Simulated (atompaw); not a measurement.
## LDA (PW92) PAW (atompaw) dataset for silicon (Si), scalar-relativistic all-electron reference.

atompaw 4.2.0.5 was run on this input:

```
Si 14
LDA-PW scalarrelativistic loggrid 1500 logderivrange -3 5 201
3 3 0 0 0 0
3 1 2
0 0 0
c
c
v
c
v
2
1.65 1.60 1.45 0.90
y
0.95
n
y
0.6
n
y
0.1
n
modrrkj vanderbiltortho besselshape
3 1 troulliermartins
1.65
1.65
1.65
1.65
1.65
PWSCFOUT
UPFDX 0.0125d0 UPFXMIN -7.d0 UPFZMESH 14.d0
END
```

Command:

```bash
atompaw < Si.input > Si.log
```

Output (summary file):

```
[... start of the log left out ...]
 Total energy
   Total                    :     -577.64316015563645
   Valence                  :      -44.20957245951066

 PAW parameters:
       lmax =            2
         rc =    1.6564863621033166
        irc =         1010
   rc_shape =    1.6048636657411239
    rc_vloc =    1.4594460495643602
    rc_core =   0.90047805271452219
   Vloc: Norm-conserving Troullier-Martins with l= 3;e=   1.0000E+00
   Projector type: modified RKKJ projectors + Vanderbilt ortho.
   Bessel compensation charge shape zeroed at   1.6049E+00

 Number of basis functions     5
 No.   n  nodes  l      Energy         Cp coeff         Occ
  1    3    2    0   -0.7995992E+00 -0.5650619E+00  0.2000000E+01
  2  999    3    0    0.9500000E+00  0.3670025E+00  0.0000000E+00
  3    3    1    1   -0.3059618E+00 -0.4237032E+01  0.2000000E+01
  4  999    2    1    0.6000000E+00  0.5828870E+00  0.0000000E+00
  5  999    0    2    0.1000000E+00  0.2125297E+02  0.0000000E+00

 Eigenvalues of overlap operator (in the basis of projectors):
    1       -3.89100193E-01
    2       -3.59116153E-01
    3        2.94959405E+00
    4        3.94663187E+00
    5        5.12132876E+02

The overlap operator has at least one negative eigenvalue!
It might be not positive definite...
Program is stopping.
This probably means that your projectors are too similar
or that your PAW basis is incomplete.
Advice: try to change your input parameters (f.i. : reference energies).
```

The run stopped because the overlap operator built from these waves and projectors is not positive definite.

The run took about 1.6 s on one core of a shared server CPU.
